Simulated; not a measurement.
cis-Ni(mmp)2 (C10H22NiO4). Total charge 0; singlet. Geometry r2SCAN-D4/def2-SVP; atoms count from 1.

```csv
atom,x (Å),y (Å),z (Å)
Ni1,0.013,0.063,0.105
O2,0.389,1.791,0.465
C3,1.245,2.251,-0.533
C4,2.611,1.542,-0.479
C5,1.421,3.761,-0.361
C6,0.545,1.963,-1.867
O7,0.126,0.574,-1.789
C8,-1.034,0.293,-2.565
H9,3.026,1.658,0.533
H10,2.487,0.462,-0.664
H11,3.327,1.948,-1.214
H12,1.906,3.952,0.607
H13,0.435,4.252,-0.347
H14,2.038,4.202,-1.161
H15,1.169,2.086,-2.772
H16,-0.359,2.592,-1.944
H17,-1.287,-0.764,-2.409
H18,-0.826,0.478,-3.633
H19,-1.880,0.922,-2.238
O20,-0.105,-0.403,1.845
C21,-1.071,-1.401,1.947
C22,-2.473,-0.870,1.596
C23,-1.051,-1.950,3.375
C24,-0.656,-2.505,0.966
O25,-0.381,-1.822,-0.287
C26,0.585,-2.490,-1.090
H27,-2.686,0.004,2.229
H28,-2.501,-0.532,0.546
H29,-3.262,-1.627,1.745
H30,-1.332,-1.143,4.067
H31,-0.032,-2.277,3.634
H32,-1.751,-2.791,3.508
H33,-1.416,-3.286,0.774
H34,0.282,-2.968,1.319
H35,0.748,-1.879,-1.988
H36,0.211,-3.488,-1.376
H37,1.539,-2.595,-0.544
```

Single mean-field runs in def2-TZVP are fitted with def2-universal-jkfit. The restricted singlet is unstable towards broken spin symmetry in Hartree–Fock (as tested in another run); at PBE0-D4/def2-TZVP this wasn't settled. At PBE0-D4/def2-TZVP a triplet of charge 0 lies 0.12 eV below the restricted singlet, each at its own geometry.

Estimate the Mulliken populations of the heavy atoms from the PBE0/def2-TZVP orbitals of the program.


| atom | charge (e) | d electrons |
| --- | --- | --- |
| Ni1 | 0.30 | 8.68 |
| O2 | -0.46 | – |
| C3 | 0.32 | – |
| C4 | -0.39 | – |
| C5 | -0.37 | – |
| C6 | -0.09 | – |
| O7 | -0.27 | – |
| C8 | -0.24 | – |
| O20 | -0.46 | – |
| C21 | 0.32 | – |
| C22 | -0.39 | – |
| C23 | -0.37 | – |
| C24 | -0.09 | – |
| O25 | -0.27 | – |
| C26 | -0.24 | – |
Mulliken values depend strongly on the basis.

And the Mayer bond orders between heavy atoms (over 0.3)?

Ni1–O2 0.86 (1.80 Å); Ni1–O7 0.38 (1.97 Å); Ni1–O20 0.86 (1.80 Å); Ni1–O25 0.38 (1.97 Å); O2–C3 1.03 (1.39 Å); C3–C4 0.97 (1.54 Å); C3–C5 0.94 (1.53 Å); C3–C6 0.96 (1.53 Å); C6–O7 0.90 (1.45 Å); O7–C8 0.91 (1.42 Å); O20–C21 1.03 (1.39 Å); C21–C22 0.97 (1.54 Å); C21–C23 0.94 (1.53 Å); C21–C24 0.96 (1.53 Å); C24–O25 0.90 (1.45 Å); O25–C26 0.91 (1.42 Å).
